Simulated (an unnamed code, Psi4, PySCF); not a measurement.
C$_{4}$H$_{11}$BrSi, singlet, geometry from GFN2-xTB, atoms displaced at random by about 0.08 Å a coordinate. Base run: B3LYP/STO-3G, gradient run with PySCF.

PySCF was given this input:
```python
from pyscf import gto, scf, dft

mol = gto.Mole()
mol.atom = '''
    Si    0.021858    0.736475    0.180691
    Br   -0.199231   -1.378269    0.203804
    C    -1.573812    1.366068   -1.008538
    C    -2.781489    0.825280   -0.262103
    C     1.832673    1.098821   -0.547911
    C     2.871693    0.818648    0.346676
    H    -0.148958    1.230763    1.504232
    H    -1.451210    2.559176   -1.126617
    H    -1.382432    0.956807   -1.889279
    H    -3.109734    1.278193    0.654843
    H    -2.829582   -0.315597   -0.307861
    H    -3.708163    1.313095   -0.988075
    H     1.748353    2.365575   -0.687650
    H     1.745879    0.852468   -1.619895
    H     2.720459   -0.412414    0.420599
    H     2.721401    1.257687    1.151461
    H     3.610382    1.132424   -0.072468
'''
mol.basis = 'sto-3g'
mol.charge = 0
mol.spin = 0
mol.verbose = 3
mol.build()

mf = dft.RKS(mol)
mf.xc = 'b3lyp'
mf.kernel()
g = mf.nuc_grad_method()
grad = g.kernel()
```

Programs used: unnamed code, Psi4, PySCF; a row that names a program was run with it.

The coordinate followed is z of atom 6.

Each row names what was changed in the base input (with any setting that the change needs).

```json
[
 {"change": "base", "dE/dx (Eh/bohr)": "0.031754", "net force (Eh/bohr)": "0.000019"},
 {"change": "conv_tol = 1e-4", "dE/dx (Eh/bohr)": "0.031781", "net force (Eh/bohr)": "0.000019"},
 {"change": "grids.level = 5; grid_response = on", "dE/dx (Eh/bohr)": "0.031758", "net force (Eh/bohr)": "0.000000"},
 {"change": "finite difference step (bohr) = 0.01; conv_tol = 1e-11", "dE/dx (Eh/bohr)": "0.031756", "net force (Eh/bohr)": "-"},
 {"change": "code = psi4", "dE/dx (Eh/bohr)": "0.031751", "net force (Eh/bohr)": "0.000200"},
 {"change": "finite difference step (bohr) = 1e-4; conv_tol = 1e-11", "dE/dx (Eh/bohr)": "0.031728", "net force (Eh/bohr)": "-"},
 {"change": "finite difference step (bohr) = 0.2; conv_tol = 1e-11", "dE/dx (Eh/bohr)": "0.042973", "net force (Eh/bohr)": "-"},
 {"change": "grid_response = on", "dE/dx (Eh/bohr)": "0.031727", "net force (Eh/bohr)": "0.000000"},
 {"change": "conv_tol = 1e-11", "dE/dx (Eh/bohr)": "0.031755", "net force (Eh/bohr)": "0.000019"},
 {"change": "code = unnamed", "dE/dx (Eh/bohr)": "0.031762", "net force (Eh/bohr)": "0.000000"},
 {"change": "density fitting = on", "dE/dx (Eh/bohr)": "0.031751", "net force (Eh/bohr)": "0.000019"},
 {"change": "finite difference step (bohr) = 1e-3; conv_tol = 1e-11", "dE/dx (Eh/bohr)": "0.031728", "net force (Eh/bohr)": "-"}
]
```

The net force is zero for an exact gradient.
